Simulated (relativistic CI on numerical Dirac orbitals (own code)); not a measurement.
# Energy levels of Hs⁵⁶⁺

These numbers are calculated, not measured: Dirac-Coulomb-Breit CI, KLI orbitals optimised for each configuration, a model potential for QED, unscaled Slater integrals (own radial code, finite nucleus).

Configurations in the expansion (outside the closed core [Ar] 3d10): 4s²4p⁶4d¹⁰4f⁶, 4s²4p⁶4d⁹4f⁷, 4s²4p⁶4d¹⁰4f⁵5s, 4s²4p⁵4d¹⁰4f⁷, 4s²4p⁶4d¹⁰4f⁵5p, 4s²4p⁶4d¹⁰4f⁴5s², 4s4p⁶4d¹⁰4f⁷, 4p⁶4d¹⁰4f⁸, 4s²4p⁶4d¹⁰4f⁵6s, 4s²4p⁵4d¹⁰4f⁵5s², 4s²4p⁶4d¹⁰4f⁵7s. Levels of other configurations are missing.

The lowest level is 4s²4p⁶4d¹⁰4f⁶ ³P0, with 46 % of that term; Hund's rules for 4s²4p⁶4d¹⁰4f⁶ give ⁷F with J = 0, of which the calculation keeps J, while another term leads.

| No. | Configuration | Term | J | E (cm⁻¹) | % | Next component (%) | Landé g |
| --- | --- | --- | --- | --- | --- | --- | --- |
| 1 | 4s²4p⁶4d¹⁰4f⁶ | ³P | 0 | 0 | 46 | 37 ⁵D |  |
| 2 | 4s²4p⁶4d¹⁰4f⁶ | ⁵D | 1 | 236023 | 55 | 23 ⁷F | 1.492 |
| 3 | 4s²4p⁶4d¹⁰4f⁶ | ³H | 6 | 313524 | 21 | 20 ³K | 1.032 |
| 4 | 4s²4p⁶4d¹⁰4f⁶ | ⁵D | 2 | 317494 | 22 | 18 ⁷F | 1.209 |
| 5 | 4s²4p⁶4d¹⁰4f⁶ | ³F | 3 | 347542 | 18 | 15 ³G | 1.120 |
| 6 | 4s²4p⁶4d¹⁰4f⁶ | ³G | 4 | 370488 | 16 | 15 ³H | 1.089 |
| 7 | 4s²4p⁶4d¹⁰4f⁶ | ³H | 5 | 374178 | 18 | 16 ³I | 1.070 |
| 8 | 4s²4p⁶4d¹⁰4f⁶ | ⁷F | 0 | 500402 | 54 | 20 ³P |  |
| 9 | 4s²4p⁶4d¹⁰4f⁶ | ⁵D | 2 | 511086 | 31 | 30 ⁷F | 1.296 |
| 10 | 4s²4p⁶4d¹⁰4f⁶ | ⁵G | 6 | 541891 | 28 | 22 ⁵L | 1.079 |
| 11 | 4s²4p⁶4d¹⁰4f⁶ | ⁷F | 3 | 550089 | 37 | 18 ³G | 1.193 |
| 12 | 4s²4p⁶4d¹⁰4f⁶ | ³K | 7 | 570898 | 30 | 26 ⁵L | 1.038 |
| 13 | 4s²4p⁶4d¹⁰4f⁶ | ⁷F | 1 | 572093 | 26 | 20 ³P | 1.085 |
| 14 | 4s²4p⁶4d¹⁰4f⁶ | ⁷F | 4 | 574149 | 31 | 22 ³H | 1.141 |
| 15 | 4s²4p⁶4d¹⁰4f⁶ | ⁷F | 5 | 580238 | 21 | 21 ³I | 1.106 |
| 16 | 4s²4p⁶4d¹⁰4f⁶ | ³M | 10 | 590666 | 33 | 24 ¹N | 1.030 |
| 17 | 4s²4p⁶4d¹⁰4f⁶ | ³I | 5 | 595006 | 20 | 17 ³H | 1.016 |
| 18 | 4s²4p⁶4d¹⁰4f⁶ | ⁵D | 2 | 602345 | 24 | 23 ³F | 1.063 |
| 19 | 4s²4p⁶4d¹⁰4f⁶ | ¹L | 8 | 602951 | 25 | 25 ³K | 1.024 |
| 20 | 4s²4p⁶4d¹⁰4f⁶ | ³F | 3 | 616055 | 22 | 16 ⁵H | 1.024 |
| 21 | 4s²4p⁶4d¹⁰4f⁶ | ⁵H | 4 | 618471 | 18 | 15 ³F | 1.001 |
| 22 | 4s²4p⁶4d¹⁰4f⁶ | ⁵G | 2 | 624107 | 26 | 18 ³P | 1.074 |
| 23 | 4s²4p⁶4d¹⁰4f⁶ | ³M | 9 | 626423 | 29 | 21 ³L | 1.035 |
| 24 | 4s²4p⁶4d¹⁰4f⁶ | ³H | 6 | 631106 | 22 | 20 ¹I | 1.042 |
| 25 | 4s²4p⁶4d¹⁰4f⁶ | ³G | 4 | 634675 | 26 | 17 ¹G | 1.043 |
| 26 | 4s²4p⁶4d¹⁰4f⁶ | ³H | 5 | 641427 | 27 | 18 ⁵H | 1.067 |
| 27 | 4s²4p⁶4d¹⁰4f⁶ | ⁵G | 3 | 643446 | 20 | 19 ⁵H | 0.992 |
| 28 | 4s²4p⁶4d¹⁰4f⁶ | ³I | 6 | 646244 | 30 | 22 ³H | 1.051 |
| 29 | 4s²4p⁶4d¹⁰4f⁶ | ³K | 7 | 652030 | 28 | 21 ³L | 1.018 |
| 30 | 4s²4p⁶4d¹⁰4f⁶ | ⁵I | 6 | 654897 | 19 | 18 ³I | 1.057 |

Energies count from the lowest computed level.

The mean weight of the leading LS term, summed over parents, in these 30 levels is 27 %, and that of the leading jj configuration (from the same eigenvectors) 94 %, so jj coupling describes them better and the LS labels are nominal.

At this charge energies of transitions that change n are usually good to better than 1 %, and those within a shell (Δn = 0) to a few per cent.

LS names give the leading component of a level, which can be under half, so a name can repeat, a term be missing and a line seem to break the LS rules.

The run behind this took 10 s (wall time) on one thread (processor not recorded).
